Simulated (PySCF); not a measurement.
Match the calculated data to a structure.

All candidates are C7H11FO2.

| technique | computed result |
| --- | --- |
| NMR, other nuclei | isotropic shieldings of nuclei other than C and H, by class: 181 (1 O), 214 (1 O), 323 (1 F) ppm [GIAO PBE0/pcSseg-1] |
| 1H NMR | chemical shifts (computed TMS as zero) by class: 5.92 (1 H), 4.13 (1 H), 4.11 (1 H), 4.06 (1 H), 2.38 (1 H), 2.11 (1 H), 1.96 (1 H), 1.75 (1 H), 1.28 (3 H) ppm [GIAO PBE0/pcSseg-1] |
| Dipole | 0.69 D [PBE0/pcSseg-1] |
| Rotational structure | rotational constants A, B, C: 2.390, 0.828, 0.635 GHz [GFN2-xTB] |
| 13C NMR | chemical shifts (computed TMS as zero) by class: 163.4 (1 C), 113.6 (1 C), 73.1 (1 C), 64.2 (1 C), 31.7 (1 C), 21.3 (1 C), 16.9 (1 C) ppm [GIAO PBE0/pcSseg-1] |

The electronic properties come from PySCF, for the isolated species, density fitting. Levels stand in brackets. Isolated species at its GFN2-xTB geometry (one conformer only). NMR classes are plain means over equivalent atoms (diastereotopic ones count apart unless rotation or inversion swaps them), as if these changed places fast.

**Question.** Which candidate is it?
A. `CO[C@@H]1CCC[C@@H]1C(=O)F`
B. `COC1(C(=O)F)CCCC1`
C. `CCOC1=CCC[C@@H](F)O1`
D. `C=CC[C@](C)(OC)C(=O)F`
E. `CO[C@@H]1C[C@H](F)C[C@@H]2O[C@@H]21`

**Answer.** C. It is `CCOC1=CCC[C@@H](F)O1`. Numbering: `[CH3:1][CH2:2][O:3][C:4]1=[CH:5][CH2:6][CH2:7][C@@H:8]([F:9])[O:10]1`. Its formula, C7H11FO2, gives 2 degrees of unsaturation: 1 ring and 1 π bond in the structure found. 7 carbons fall into 7 classes; from least to most shielded: vinylic carbon bearing oxygen [C4] (163.4 ppm), sp3 C–F carbon [C8] (113.6 ppm), alkene CH carbon [C5] (73.1 ppm), chain sp3 carbon bound to oxygen [C2] (64.2 ppm), ring CH2 carbon [C7] (31.7 ppm), allylic carbon [C6] (21.3 ppm), methyl carbon [C1] (16.9 ppm). Hydrogen classes from least to most shielded: 1 H on an sp3 C–F carbon, C8 (5.92 ppm), 1 H on an sp3 carbon bound to oxygen, C2 (4.13 ppm), 1 H on an sp3 carbon bound to oxygen, C2 (4.11 ppm), 1 H on an alkene CH carbon, C5 (4.06 ppm), 1 H on an allylic carbon, C6 (2.38 ppm), 1 H on an allylic carbon, C6 (2.11 ppm), 1 H on a ring CH2 carbon, C7 (1.96 ppm), 1 H on a ring CH2 carbon, C7 (1.75 ppm), 3 H on a methyl carbon, C1 (1.28 ppm). The other shieldings belong to: 181 ppm, cyclic ether oxygen [O10]; 214 ppm, ether oxygen [O3]; 323 ppm, alkyl fluorine [F9]. The optimised geometry has point group C1 and is an asymmetric top.

The others, at the same levels:
- `CO[C@@H]1C[C@H](F)C[C@@H]2O[C@@H]21` fails: its computed 13C shifts are 91.3 (1 C), 81.8 (1 C), 58.6 (1 C), 48.9 (1 C), 47.6 (1 C), 36.3 (1 C), 35.6 (1 C) ppm, 1H shifts are 4.54 (1 H), 3.73 (3 H), 3.46 (1 H), 3.08 (1 H), 2.81 (1 H), 2.20 (1 H), 2.07 (1 H), 1.95 (1 H), 1.90 (1 H) ppm and rotational constant A is 2.214 GHz (against 2.390 GHz).
- `C=CC[C@](C)(OC)C(=O)F` fails: its computed 13C shifts are 171.9 (1 C), 142.6 (1 C), 125.3 (1 C), 83.0 (1 C), 54.0 (1 C), 51.3 (1 C), 22.5 (1 C) ppm, 1H shifts are 6.47 (1 H), 5.45 (1 H), 5.42 (1 H), 3.71 (3 H), 2.63 (1 H), 2.35 (1 H), 1.56 (3 H) ppm and rotational constant A is 1.646 GHz (against 2.390 GHz).
- `CO[C@@H]1CCC[C@@H]1C(=O)F` fails: its computed 13C shifts are 172.2 (1 C), 88.4 (1 C), 59.4 (1 C), 52.2 (1 C), 33.9 (1 C), 29.8 (1 C), 27.6 (1 C) ppm, 1H shifts are 4.02 (1 H), 3.50 (3 H), 3.21 (1 H), 2.55 (1 H), 2.15 (1 H), 1.95 (1 H), 1.64 (1 H), 1.52 (1 H), 1.09 (1 H) ppm and rotational constant A is 1.632 GHz (against 2.390 GHz).
- `COC1(C(=O)F)CCCC1` fails: it has 5 carbon classes against 7; its computed 13C shifts are 172.9 (1 C), 87.9 (1 C), 53.6 (1 C), 43.1 (2 C), 31.3 (2 C) ppm, 1H shifts are 3.62 (3 H), 2.25 (2 H), 2.07 (2 H), 1.93 (2 H), 1.91 (2 H) ppm and rotational constant A is 1.777 GHz (against 2.390 GHz).

Each candidate is one conformer, not necessarily the lowest. The conformers computed, where there is a choice (atom-mapped SMILES and torsion angles):
- `[CH2:1]=[CH:2][CH2:3][C@:4]([CH3:5])([O:6][CH3:7])[C:8](=[O:9])[F:10]`: C1–C2–C3–C4 120°, C2–C3–C4–C5 -173°, C3–C4–O6–C7 177°, C3–C4–C8–O9 114°

The conformers of `CCOC1=CCC[C@@H](F)O1`, `CO[C@@H]1C[C@H](F)C[C@@H]2O[C@@H]21`, `CO[C@@H]1CCC[C@@H]1C(=O)F` and `COC1(C(=O)F)CCCC1` aren't listed.

Run times: 5 timed runs behind this (PBE0/pcSseg-1 NMR shielding; inputs of 21 atoms) took 40 s to 4.8 min of wall time each (median 49 s), on one thread of Arm Neoverse N1 or Arm Neoverse V2 (where recorded). Some hosts were shared with other jobs.
